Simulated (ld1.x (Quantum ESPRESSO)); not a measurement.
## What one change does to a pseudopotential (U (Z = 92), TM)

uranium, norm-conserving Troullier–Martins (Kleinman–Bylander form), made with ld1.x (Quantum ESPRESSO) 7.5 (PBE, scalar-relativistic). Core [Xe] 4f14 5d10 6s2, reference 5f2.5 6p6 6d1.5 7s2 7p0. Waves: 7s (bound): rc 3.15 bohr; 6d (bound): rc 3.35 bohr; 5f (bound): rc 1.50 bohr; 6p (bound): rc 2.60 bohr. Local part: the p channel. Core correction: a·sin(br)/r model core, default radius (core density twice the valence density).

Change: core correction a·sin(br)/r model core inside 0.76 bohr.

Cutoffs: the cutoffs (Ry, on a coarse ladder) from which the occupation-weighted sum of valence levels, in a spherical-Bessel basis at the reference potential, stays within 10 and 1 mRy of its value at 400 Ry; they do not see the model core or the augmentation charge, which bear on the density cutoff. Errors are all-electron minus pseudo energies relative to the spin-unpolarised reference configuration.

Q: How do hardness, ghosts and transferability respond?

A: The potential gets neither clearly harder nor softer (100 Ry and 120 Ry → 100 Ry and 120 Ry); both files keep a bound ghost (s); the errors of the 6 common tests hardly move. The default core radius of the base comes out at 1.23 bohr. A model core, the more so a compact one, raises the density cutoff, which this test does not measure.

| quantity | base | changed |
| --- | --- | --- |
| cutoff, loose | 100 Ry | 100 Ry |
| cutoff, tight | 120 Ry | 120 Ry |
| bound ghosts | s | s |
| tests counted (converged, no solver errors) | 6 of 7 | 6 of 7 |
| error for 5f3 6p6 6d1 7s2 7p0, meV [ΔE -0.80 eV] | -58 | -60 |
| error for 5f3 6p6 6d1 7s1 7p0, meV [ΔE 5.91 eV] | -89 | -91 |
| error for 5f3 6p6 6d1 7s0 7p0, meV [ΔE 17.96 eV] | -168 | -170 |
| error for 5f3 6p6 6d1.5 7s1.5 7p0, meV [ΔE 0.17 eV] | -77 | -78 |
| error for 5f4 6p6 6d0 7s1 7p0, meV [ΔE 5.30 eV] | -384 | -395 |
| error for 5f3 6p6 6d1 7s1.5 7p0, meV [ΔE 1.92 eV] | -68 | -70 |
| s: phases at 3.66 bohr within 0.05 rad from the reference energy up to (Ry; the scan ends near 5) | 1.9 | 1.9 |
| p: phases at 3.66 bohr within 0.05 rad from the reference energy up to (Ry; the scan ends near 5) | -0.1 | -0.1 |
| d: phases at 3.66 bohr within 0.05 rad from the reference energy up to (Ry; the scan ends near 5) | 1.3 | 1.3 |
| f: phases at 3.66 bohr within 0.05 rad from the reference energy up to (Ry; the scan ends near 5) | 3.8 | 3.8 |

Base: Tests not counted: 5f2 6p6 6d1 7s2 7p0 (solver errors, printed error -101 eV). Changed file: Tests not counted: 5f2 6p6 6d1 7s2 7p0 (solver errors, printed error -798 eV). A true bound ghost makes a file unfit for plane-wave use even where its test errors are small: the radial tests pick states by their node count and pass the ghost by. Where a test does run into it, the solver fails or the error is huge.

The phases are scanned on a grid, which can step over a narrow ghost, so a range of agreement may be shorter than given.

Of two timed runs behind this, the shorter needed 2.3 s of wall time and the longer 2.6 s, on one thread (processor not recorded).
